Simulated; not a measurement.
The same ligand exchange along the group Cl, Br, I.

Gas-phase electronic energies from the program, PBE0-D4/def2-TZVP geometries. CCSD(T)/CBS adds triple-zeta CCSD(T) − MP2 to the extrapolated MP2 energy (def2 sets, frozen cores). This one scheme is used for every species. Functionals use def2-TZVPP. Elements past krypton have def2 core potentials. For Br, Ge, I outer-core shells are correlated without core-valence functions, which leaves a few kJ/mol of doubt a bond. Scalar relativity is left out up to krypton. Each species was taken in one conformer, which may not be the lowest. Close contacts that the SMILES don't draw, and that count in the energies: Br···B 2.32 Å in `BCBr`; I···B 2.50 Å in `BCI`.

```csv
reaction,PBE0-D4 (kcal/mol),CCSD(T)/CBS(def2) (kcal/mol)
`BCCl` + `O[SiH2][GeH3]` → `BO[SiH2][GeH3]` + `CCl`,-32.6,-33.5
`BCBr` + `O[SiH2][GeH3]` → `BO[SiH2][GeH3]` + `CBr`,-27.5,-28.6
`BCI` + `O[SiH2][GeH3]` → `BO[SiH2][GeH3]` + `CI`,-24.8,-25.7
```

Largest T1 diagnostic: 0.013, for `BO[SiH2][GeH3]`.

Wall-clock times of runs on species here: PBE0-D4/def2-TZVP vibrational analysis (7 runs), 15 s to 3.3 min each. They ran on 2 to 4 threads of various AMD EPYC and Arm Neoverse processors (where recorded). Some shared hosts; development build.
